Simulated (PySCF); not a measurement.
Dipole moment (D) of eight silicon and germanium compounds: PBE beside PBE0, computed with PySCF for isolated molecules in the bases named; differences from unrounded values. The eight are the first of their class met in an unordered collection, after screening for sound electronic states; none was chosen by its value, except that the dipole had to exceed 0.05 D. Each molecule has one DFT geometry for both levels.

```tsv
molecule	basis	PBE0	PBE	difference
F2H5NSi2, SMILES N[SiH2][SiH](F)F	def2-TZVP	1.09	1.07	-0.02
Si(F)(Br)(OH)2 (BrFH₂O₂Si), SMILES O[Si](O)(F)Br	def2-TZVP	2.19	2.15	-0.04
C₄H₅ClSi, SMILES [SiH2](Cl)/C=C\C#C	def2-TZVP	1.94	1.89	-0.05
C3H5ClOSi, SMILES [Si@@H]1(COC=C1)Cl	def2-TZVP	1.58	1.56	-0.02
Si(F)2(Br)(NH2) (BrF2H2NSi), SMILES [Si](N)(F)(Br)F	def2-TZVP	2.89	2.82	-0.07
Si(H)(F)(vinyl)(OH) (C2H5FOSi), SMILES C=C[SiH](O)F	def2-TZVP	2.31	2.22	-0.09
C3H10ClNSi, SMILES CN[C@@H](C)[SiH2]Cl	def2-TZVP	2.81	2.80	-0.02
Si(F)(Cl)(OMe)(NH2) (CH5ClFNOSi), SMILES CO[Si](F)(N)Cl	def2-TZVP	3.01	2.91	-0.10
```

PBE lies below PBE0 in 8 and above it in 0 of the eight; the mean signed difference is -0.05 and the largest -0.10 D.
